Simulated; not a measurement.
Reaction R1 → P1 + P2, each structure at its B3LYP-D3(BJ)/def2-TZVP stationary point, reached from a drawn start (curvature not checked).
R1, F5Ta (SMILES [F][Ta]([F])([F])([F])[F]) (charge 0, multiplicity 1):
```xyz
6

Ta     0.000     0.000     0.000
F      0.000     0.007     1.887
F      0.000    -0.005    -1.887
F      1.858    -0.015     0.000
F     -0.918     1.615    -0.005
F     -0.940    -1.602     0.005
```
P1, F4Ta (SMILES [F][Ta]([F])([F])[F]) (charge 0, multiplicity 2):
```
atom    x (Å)    y (Å)    z (Å)
----  -------  -------  -------
Ta    -0.0001  -0.0001   0.0005
F      1.2491   0.6167   1.2555
F      1.2490  -0.6247  -1.2506
F     -1.2437   0.6404  -1.2480
F     -1.2542  -0.6322   1.2428
```
P2: F atom, charge 0, multiplicity 2.

P less R. No zero-point or thermal terms; singlets are restricted closed shells; open shells are unrestricted; no spin–orbit coupling. The spin states of the d-block species are the ones drawn and need not be the lowest.

Frozen-core correlation throughout.

The values were computed with Gaussian orbitals. Each number belongs to the level named beside it. Elements past Kr take the def2 small-core potentials, without spin–orbit coupling.

| level | reaction energy (eV) |
|---|---|
| HF/def2-QZVPP | 4.060 |
| SVWN5/def2-TZVPP | 7.227 |
| PBE/def2-TZVPP | 6.259 |
| B97M-V/def2-TZVPP | 6.140 |
| PBE0/def2-TZVPP | 5.896 |
| CAM-B3LYP/def2-TZVPP | 6.024 |
| CCSD/def2-SVP | 5.562 |
| CCSD/def2-TZVPP | ? |
| CCSD(T)/def2-TZVPP | ? |

### Question
Complete the blanks.

### Answer

- CCSD/def2-TZVPP, reaction energy (eV): 5.788
- CCSD(T)/def2-TZVPP, reaction energy (eV): 5.976
